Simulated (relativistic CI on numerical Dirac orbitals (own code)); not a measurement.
## Energy levels of Md LXXIX

Computed by Dirac-Coulomb-Breit CI, orbitals from a KLI potential per configuration, QED by a radiative potential, unscaled Slater integrals (own radial code, finite nucleus).

Configurations in the expansion (outside the closed core [Ne]): 3s²3p⁶3d⁵, 3s²3p⁵3d⁶, 3s²3p⁴3d⁷, 3s3p⁶3d⁶, 3p⁶3d⁷, 3s3p⁵3d⁷, 3s²3p⁶3d⁴4s, 3s²3p⁶3d⁴4p, 3s²3p⁴3d⁶4s, 3s²3p⁵3d⁵4s, 3s²3p⁶3d⁴4f, 3s²3p⁶3d³4s², 3s3p⁶3d⁵4s. Levels of other configurations are missing.

The lowest level is 3s²3p⁶3d⁵ ²D5/2, with 29 % of that term; Hund's rules for 3s²3p⁶3d⁵ give ⁶S with J = 5/2, of which the calculation keeps J, while another term leads.

```tsv
No.	Configuration	Term	J	E (Ry)	%	Next component (%)	Lifetime (s)	jj configuration (%)
1	3s²3p⁶3d⁵	²D	5/2	0.0000	29	21 ⁴P		3d5/2 (99)
2	3s²3p⁶3d⁵	⁶S	5/2	21.2565	27	26 ⁴P	2.87e-09	3d3/2^3 3d5/2^2 (99)
3	3s²3p⁶3d⁵	²H	11/2	22.3466	48	27 ⁴G		3d3/2^3 3d5/2^2 (100)
4	3s²3p⁶3d⁵	⁴G	7/2	22.3731	29	27 ²F	6.99e-09	3d3/2^3 3d5/2^2 (100)
5	3s²3p⁶3d⁵	⁴D	3/2	22.7109	36	25 ⁴P	3.34e-09	3d3/2^3 3d5/2^2 (100)
6	3s²3p⁶3d⁵	²G	9/2	23.1403	39	23 ⁴F	1.13e-05	3d3/2^3 3d5/2^2 (100)
7	3s²3p⁶3d⁵	²D	5/2	23.6775	43	22 ²F	4.51e-07	3d3/2^3 3d5/2^2 (99)
8	3s²3p⁶3d⁵	²F	7/2	24.1134	39	38 ²G	1.05e-07	3d3/2^3 3d5/2^2 (100)
9	3s²3p⁶3d⁵	²S	1/2	24.4044	38	30 ⁴P	2.68e-06	3d3/2^3 3d5/2^2 (99)
10	3s²3p⁶3d⁵	²D	3/2	26.4238	68	14 ⁴F	7.98e-08	3d3/2^3 3d5/2^2 (99)
11	3s²3p⁶3d⁵	⁶S	5/2	43.5258	40	26 ⁴G	1.61e-09	3d3/2^2 3d5/2^3 (99)
12	3s²3p⁶3d⁵	⁴G	11/2	44.3540	52	48 ²I	4.09e-09	3d3/2^2 3d5/2^3 (100)
13	3s²3p⁶3d⁵	⁴D	7/2	44.4876	52	43 ⁴G	2.75e-09	3d3/2^2 3d5/2^3 (100)
14	3s²3p⁶3d⁵	⁴G	9/2	44.6356	66	34 ²G	4.09e-09	3d3/2^2 3d5/2^3 (100)
15	3s²3p⁶3d⁵	²I	13/2	44.7635	100		2.20e-08	3d3/2^2 3d5/2^3 (100)
16	3s²3p⁶3d⁵	⁴D	1/2	45.4574	80	19 ²S	2.17e-09	3d3/2^2 3d5/2^3 (100)
17	3s²3p⁶3d⁵	⁴P	3/2	45.5203	54	36 ⁴F	1.81e-09	3d3/2^2 3d5/2^3 (100)
18	3s²3p⁶3d⁵	²F	5/2	45.5546	43	34 ⁴D	3.08e-09	3d3/2^2 3d5/2^3 (100)
19	3s²3p⁶3d⁵	²H	9/2	46.0489	54	46 ⁴F	2.99e-09	3d3/2^2 3d5/2^3 (100)
20	3s²3p⁶3d⁵	²G	7/2	46.3109	61	36 ²F	8.72e-09	3d3/2^2 3d5/2^3 (100)
21	3s²3p⁶3d⁵	²D	3/2	46.5989	81	19 ⁴D	6.92e-09	3d3/2^2 3d5/2^3 (99)
22	3s²3p⁶3d⁵	⁴F	5/2	46.7195	66	27 ²D	2.58e-09	3d3/2^2 3d5/2^3 (100)
23	3s²3p⁶3d⁵	²G	7/2	47.3375	50	30 ²F	5.74e-09	3d3/2^2 3d5/2^3 (99)
24	3s²3p⁶3d⁵	⁴P	1/2	47.4391	52	46 ²P	3.92e-09	3d3/2^2 3d5/2^3 (98)
25	3s²3p⁶3d⁵	²G	9/2	48.3456	82	10 ⁴F	1.04e-08	3d3/2^2 3d5/2^3 (100)
26	3s²3p⁶3d⁵	²P	3/2	50.1702	74	23 ²D	1.03e-08	3d3/2^2 3d5/2^3 (100)
27	3s²3p⁶3d⁵	²D	5/2	50.7079	83	9 ²F	7.31e-09	3d3/2^2 3d5/2^3 (99)
28	3s²3p⁵3d⁶	⁴G°	11/2	56.7240	44	24 ⁶F°	1.82e-11	3p3/2^3 3d5/2^2 (99)
29	3s²3p⁵3d⁶	²D°	5/2	57.6982	32	22 ⁴P°	1.51e-11	3p3/2^3 3d5/2^2 (99)
30	3s²3p⁵3d⁶	⁴F°	9/2	57.8577	39	26 ²G°	1.70e-11	3p3/2^3 3d5/2^2 (99)
31	3s²3p⁵3d⁶	⁴D°	7/2	58.3306	37	26 ²F°	1.47e-12	3p3/2^3 3d5/2^2 (99)
32	3s²3p⁵3d⁶	²P°	1/2	59.0785	43	21 ⁴D°	1.70e-11	3p3/2^3 3d5/2^2 (99)
33	3s²3p⁵3d⁶	⁴D°	7/2	60.6245	30	30 ²F°	4.51e-13	3p3/2^3 3d5/2^2 (99)
34	3s²3p⁵3d⁶	²P°	3/2	61.5237	37	18 ⁴D°	6.31e-12	3p3/2^3 3d5/2^2 (99)
35	3s²3p⁵3d⁶	²D°	5/2	62.8898	29	22 ²F°	1.34e-13	3p3/2^3 3d5/2^2 (99)
36	3s²3p⁵3d⁶	²P°	3/2	63.0022	27	24 ²D°	1.56e-13	3p3/2^3 3d5/2^2 (99)
37	3s²3p⁶3d⁵	⁴P	5/2	67.0190	31	24 ²F	1.21e-09	3d3/2 3d5/2^4 (99)
38	3s²3p⁶3d⁵	²H	11/2	68.0143	52	27 ²I	2.33e-09	3d3/2 3d5/2^4 (100)
39	3s²3p⁶3d⁵	²F	7/2	68.0310	28	25 ⁴G	1.72e-09	3d3/2 3d5/2^4 (100)
40	3s²3p⁶3d⁵	⁴D	3/2	68.4231	33	25 ²D	1.39e-09	3d3/2 3d5/2^4 (100)
41	3s²3p⁶3d⁵	²G	9/2	68.8723	46	21 ⁴F	2.41e-09	3d3/2 3d5/2^4 (100)
42	3s²3p⁶3d⁵	²D	5/2	69.4388	52	23 ²F	2.31e-09	3d3/2 3d5/2^4 (99)
43	3s²3p⁶3d⁵	²G	7/2	69.8472	44	37 ²F	2.38e-09	3d3/2 3d5/2^4 (100)
44	3s²3p⁶3d⁵	²S	1/2	70.4850	40	34 ²P	2.39e-09	3d3/2 3d5/2^4 (99)
45	3s²3p⁶3d⁵	²D	3/2	72.4099	72	14 ²P	2.13e-09	3d3/2 3d5/2^4 (99)
46	3s²3p⁵3d⁶	⁶F°	11/2	78.6026	46	20 ²H°	1.31e-11	3p3/2^3 3d3/2^3 3d5/2^3 (99)
47	3s²3p⁵3d⁶	⁶F°	9/2	78.8353	37	18 ⁴F°	7.36e-12	3p3/2^3 3d3/2^3 3d5/2^3 (99)
48	3s²3p⁵3d⁶	⁴H°	13/2	78.9966	67	23 ⁴I°	6.62e-12	3p3/2^3 3d3/2^3 3d5/2^3 (100)
49	3s²3p⁵3d⁶	⁴P°	5/2	79.7376	24	17 ²F°	3.31e-12	3p3/2^3 3d3/2^3 3d5/2^3 (99)
50	3s²3p⁵3d⁶	⁴I°	15/2	79.7586	64	36 ²K°	3.55e-11	3p3/2^3 3d3/2^3 3d5/2^3 (100)
51	3s²3p⁵3d⁶	²D°	3/2	79.7678	30	25 ⁴F°	3.79e-12	3p3/2^3 3d3/2^3 3d5/2^3 (100)
52	3s²3p⁵3d⁶	⁴F°	7/2	79.7948	33	20 ⁶D°	1.09e-12	3p3/2^3 3d3/2^3 3d5/2^3 (99)
53	3s²3p⁵3d⁶	⁶D°	9/2	79.9663	22	21 ⁴F°	1.02e-12	3p3/2^3 3d3/2^3 3d5/2^3 (99)
54	3s²3p⁵3d⁶	²F°	7/2	80.1946	35	18 ⁴D°	2.25e-12	3p3/2^3 3d3/2^3 3d5/2^3 (100)
55	3s²3p⁵3d⁶	²I°	13/2	80.6767	46	43 ⁴H°	1.11e-12	3p3/2^3 3d3/2^3 3d5/2^3 (100)
56	3s²3p⁵3d⁶	⁴P°	1/2	80.7917	34	25 ⁴D°	5.85e-12	3p3/2^3 3d3/2^3 3d5/2^3 (99)
57	3s²3p⁵3d⁶	⁴G°	11/2	80.8608	41	26 ⁴H°	9.42e-13	3p3/2^3 3d3/2^3 3d5/2^3 (99)
58	3s²3p⁵3d⁶	²G°	9/2	80.9597	32	28 ⁴F°	2.54e-12	3p3/2^3 3d3/2^3 3d5/2^3 (99)
59	3s²3p⁵3d⁶	²P°	3/2	81.1428	25	25 ⁴D°	1.35e-12	3p3/2^3 3d3/2^3 3d5/2^3 (99)
60	3s²3p⁵3d⁶	⁴D°	7/2	81.4274	30	17 ²F°	5.90e-12	3p3/2^3 3d3/2^3 3d5/2^3 (99)
61	3s²3p⁵3d⁶	⁴D°	5/2	82.0156	20	17 ²F°	3.86e-13	3p3/2^3 3d3/2^3 3d5/2^3 (99)
62	3s²3p⁵3d⁶	⁴G°	9/2	82.4196	36	34 ²G°	2.16e-12	3p3/2^3 3d3/2^3 3d5/2^3 (100)
63	3s²3p⁵3d⁶	⁴D°	5/2	82.5753	41	13 ⁴P°	5.50e-13	3p3/2^3 3d3/2^3 3d5/2^3 (99)
64	3s²3p⁵3d⁶	²P°	3/2	82.5921	33	26 ⁴D°	8.34e-13	3p3/2^3 3d3/2^3 3d5/2^3 (99)
65	3s²3p⁵3d⁶	²H°	11/2	83.1726	58	25 ⁴G°	1.60e-11	3p3/2^3 3d3/2^3 3d5/2^3 (99)
66	3s²3p⁵3d⁶	²F°	7/2	83.2668	41	23 ²G°	4.88e-13	3p3/2^3 3d3/2^3 3d5/2^3 (99)
67	3s²3p⁵3d⁶	²F°	5/2	83.4758	26	20 ²D°	3.45e-13	3p3/2^3 3d3/2^3 3d5/2^3 (99)
68	3s²3p⁵3d⁶	⁴D°	7/2	83.5444	24	24 ²F°	4.12e-13	3p3/2^3 3d3/2^3 3d5/2^3 (99)
69	3s²3p⁵3d⁶	²D°	3/2	83.7328	41	15 ⁴P°	5.28e-13	3p3/2^3 3d3/2^3 3d5/2^3 (99)
70	3s²3p⁵3d⁶	⁴P°	1/2	83.9776	34	27 ⁴D°	2.90e-13	3p3/2^3 3d3/2^3 3d5/2^3 (99)
```

Energies count from the lowest computed level; ° marks odd parity; lifetimes are radiative, by E1, M1, E2, M2 decay to levels of this space only; some are left blank where a channel outside the calculation adds to the decay or the decay crosses a small, uncertain gap. Filled j subshells are mostly left out of the jj labels.

The mean weight of the leading LS term, summed over parents, in these 70 levels is 45 %, and that of the leading jj configuration (from the same eigenvectors) 99 %, so jj coupling describes them better and the LS labels are nominal.

At this charge energies of transitions that change n are usually good to better than 1 %, and those within a shell (Δn = 0) to a few per cent.

LS names give the leading component of a level, which can be under half, so a name can repeat, a term be missing and a line seem to break the LS rules.

Time and hardware: the run behind this took 2.3 s on one thread (processor not recorded).
